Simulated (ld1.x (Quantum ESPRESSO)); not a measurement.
**Pseudopotential generation for La: TM, LDA (PZ), non-relativistic.**

```json
{
  "Element": "La (Z = 57)",
  "Generator": "ld1.x (Quantum ESPRESSO) 7.5",
  "Type": "norm-conserving Troullier–Martins (Kleinman–Bylander form)",
  "Functional": "LDA (PZ)",
  "Relativity": "non-relativistic",
  "Frozen core": "[Kr] 4d10",
  "Valence charge": "11",
  "Reference configuration": "4f0 5s2 5p6 5d1 6s2 6p0",
  "Partial waves": "5p (bound): rc 3.00 bohr; 5d (bound): rc 3.70 bohr; 4f (bound, empty): rc 1.90 bohr; 5s (bound): rc 2.65 bohr",
  "Local potential": "the s channel",
  "Core correction": "none"
}
```

Occupied shells without a wave of their own: 6s. They enter only through the test configuration that unscreens the potential.

All-electron outer shells of the reference configuration (LDA (PZ), non-relativistic, ld1.x):

```json
{"shell": "4p", "level (eV)": "-195.04", "outermost node (bohr)": "0.35", "outermost maximum (bohr)": "0.65"}
{"shell": "4d", "level (eV)": "-107.69", "outermost node (bohr)": "0.32", "outermost maximum (bohr)": "0.67"}
{"shell": "5s", "level (eV)": "-36.04", "outermost node (bohr)": "0.81", "outermost maximum (bohr)": "1.47"}
{"shell": "5p", "level (eV)": "-22.43", "outermost node (bohr)": "0.84", "outermost maximum (bohr)": "1.60"}
{"shell": "4f", "level (eV)": "-8.08", "outermost node (bohr)": "–", "outermost maximum (bohr)": "0.72"}
{"shell": "5d", "level (eV)": "-3.84", "outermost node (bohr)": "0.94", "outermost maximum (bohr)": "2.16"}
{"shell": "6s", "level (eV)": "-3.60", "outermost node (bohr)": "1.94", "outermost maximum (bohr)": "3.93"}
{"shell": "6p", "level (eV)": "-1.50", "outermost node (bohr)": "2.23", "outermost maximum (bohr)": "4.99"}
```

Problem. Is a potential produced?

Solution. No. ld1.x (Quantum ESPRESSO) 7.5 stopped with "run_pseudo: Errors in PS-KS equation": the pseudo-atom solver did not find the valence states with the expected number of nodes, which is the usual sign of a ghost state. Before that it printed "Warning: n=2, l=1 expected 0 nodes, found 1".

Run time: the run behind this lasted 0.45 s of wall time on one thread (processor not recorded).
